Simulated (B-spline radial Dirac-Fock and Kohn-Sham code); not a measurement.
# Photoemission from Lv at 1650 eV, detector at θ = 60°, φ = 180°

System: neutral livermorium, 1s2 2s2 2p6 3s2 3p6 3d10 4s2 4p6 4d10 4f14 5s2 5p6 5d10 5f14 6s2 6p6 6d10 7s2 7p4 (predicted ground configuration). The computed values come from a radial finite-basis atomic code: Dirac-Hartree-Slater photoionisation with a Latter tail; cross sections with all multipoles, angular parameters from the dipole term and its interference with E2. Thresholds are orbital energies of the model. For linearly polarised light dσ/dΩ = σ/(4π) [1 + β P₂(cos θ) + (δ + γ cos²θ) sin θ cos φ], with θ from the polarisation vector and φ the angle between the beam and the projection of the electron momentum on the plane normal to the polarisation. The dipole factor is 1 + βP₂ and the non-dipole term is the rest of the bracket. Open shells are filled statistically over j.

| subshell | threshold (eV) | σ (kb) | β | γ | δ | dipole factor | non-dipole term | dσ/dΩ (kb/sr) |
| --- | --- | --- | --- | --- | --- | --- | --- | --- |
| 4f5/2 | 1231.8 | 723 | 0.40 | -0.09 | -0.021 | 0.950 | +0.037 | 56.8 |
| 4f7/2 | 1187.6 | 926 | 0.46 | -0.10 | -0.021 | 0.942 | +0.040 | 72.3 |
| 5s | 953.0 | 12.2 | -0.14 | 0.36 | 0.034 | 1.018 | -0.108 | 0.883 |
| 5p1/2 | 838.1 | 6.64 | 0.03 | 0.35 | 0.038 | 0.997 | -0.109 | 0.469 |
| 5p3/2 | 557.7 | 48.6 | 0.49 | 0.36 | 0.050 | 0.939 | -0.121 | 3.16 |
| 5d3/2 | 386.5 | 55.8 | 0.39 | 0.24 | 0.045 | 0.951 | -0.092 | 3.81 |
| 5d5/2 | 347.6 | 89.2 | 1.06 | 0.27 | 0.015 | 0.868 | -0.072 | 5.65 |
| 5f5/2 | 142.0 | 103 | 0.95 | -0.04 | 0.012 | 0.881 | -0.003 | 7.21 |
| 5f7/2 | 133.0 | 132 | 1.00 | -0.05 | 0.017 | 0.874 | -0.003 | 9.12 |
| 6s | 198.6 | 3.67 | 0.14 | 0.60 | 0.021 | 0.982 | -0.148 | 0.244 |
| 6p1/2 | 154.0 | 1.89 | 0.10 | 0.93 | -0.037 | 0.988 | -0.168 | 0.123 |
| 6p3/2 | 88.55 | 11.6 | 0.70 | 0.40 | 0.016 | 0.912 | -0.100 | 0.750 |
| 6d3/2 | 34.56 | 9.45 | 0.57 | 0.23 | 0.012 | 0.928 | -0.061 | 0.652 |
| 6d5/2 | 28.50 | 14.1 | 1.20 | 0.21 | -0.001 | 0.850 | -0.046 | 0.901 |
| 7s | 24.31 | 0.650 | 0.20 | 0.63 | 0.019 | 0.975 | -0.153 | 0.0425 |
| 7p1/2 | 13.20 | 0.173 | 0.16 | 1.00 | -0.047 | 0.981 | -0.175 | 0.0111 |
| 7p3/2 | 5.92 | 0.674 | 0.73 | 0.40 | 0.012 | 0.908 | -0.096 | 0.0436 |
